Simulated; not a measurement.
The astatine ion At+ inside a hard spherical wall (all orbitals vanish at R), configuration held at [Hg] 6p4 and not refilled when levels cross. Method: scalar-relativistic Kohn-Sham, PBE, spin-polarised, spherical densities, point nucleus; open shells are filled with parallel spins first (spin-orbit coupling, left out, can overturn this in heavy ions); computed with a radial shooting solver on a logarithmic mesh with Libxc functionals. Eigenvalues in eV for spin up, with the zero of energy where the potential of the charges vanishes at infinity; a dash marks a level that is unbound or too diffuse for the functional's potential to be trusted. A positive occupied level is held by the wall or, in an anion where self-interaction has pushed it up, behind a barrier. The pressure on the wall is -dE/dV.

R (bohr) = free: E (hartree) -22867.5659; kinetic (hartree) 26143.912; e(5p) -125.81; e(5d) -48.634; e(6s) -28.374; e(6p) -15.050; e(7s, empty) -5.648; e(6d, empty) -; pressure (GPa) 0
R (bohr) = 20: E (hartree) -22867.5659; kinetic (hartree) 26143.912; e(5p) -125.81; e(5d) -48.634; e(6s) -28.374; e(6p) -15.050; e(7s, empty) -5.648; e(6d, empty) -4.001; pressure (GPa) < 0.0001
R (bohr) = 10: E (hartree) -22867.5659; kinetic (hartree) 26143.912; e(5p) -125.81; e(5d) -48.633; e(6s) -28.374; e(6p) -15.049; e(7s, empty) -5.561; e(6d, empty) -3.925; pressure (GPa) 0.000401
R (bohr) = 8: E (hartree) -22867.5656; kinetic (hartree) 26143.917; e(5p) -125.79; e(5d) -48.613; e(6s) -28.356; e(6p) -15.033; e(7s, empty) -5.099; e(6d, empty) -3.626; pressure (GPa) 0.0243
R (bohr) = 7: E (hartree) -22867.5637; kinetic (hartree) 26143.936; e(5p) -125.71; e(5d) -48.537; e(6s) -28.294; e(6p) -14.970; e(7s, empty) -4.299; e(6d, empty) -3.165; pressure (GPa) 0.185
R (bohr) = 6: E (hartree) -22867.5534; kinetic (hartree) 26144.028; e(5p) -125.41; e(5d) -48.242; e(6s) -28.056; e(6p) -14.714; e(7s, empty) -2.327; e(6d, empty) -2.093; pressure (GPa) 1.40
R (bohr) = 5: E (hartree) -22867.4973; kinetic (hartree) 26144.426; e(5p) -124.35; e(5d) -47.227; e(6s) -27.249; e(6p) -13.746; e(7s, empty) 2.799; e(6d, empty) 0.596; pressure (GPa) 10.8
R (bohr) = 4: E (hartree) -22867.1905; kinetic (hartree) 26146.176; e(5p) -121.05; e(5d) -44.098; e(6s) -24.593; e(6p) -10.139; e(7s, empty) 17.464; e(6d, empty) 8.193; pressure (GPa) 94.6
R (bohr) = 3: E (hartree) -22865.3000; kinetic (hartree) 26154.985; e(5p) -110.85; e(5d) -34.649; e(6s) -14.019; e(6p) 4.878; e(7s, empty) 66.054; e(6d, empty) 33.942; pressure (GPa) 1120

Cost: 9 timed runs behind this needed 0.42 to 0.46 s of wall time each (median 0.44 s), on one thread (processor not recorded).
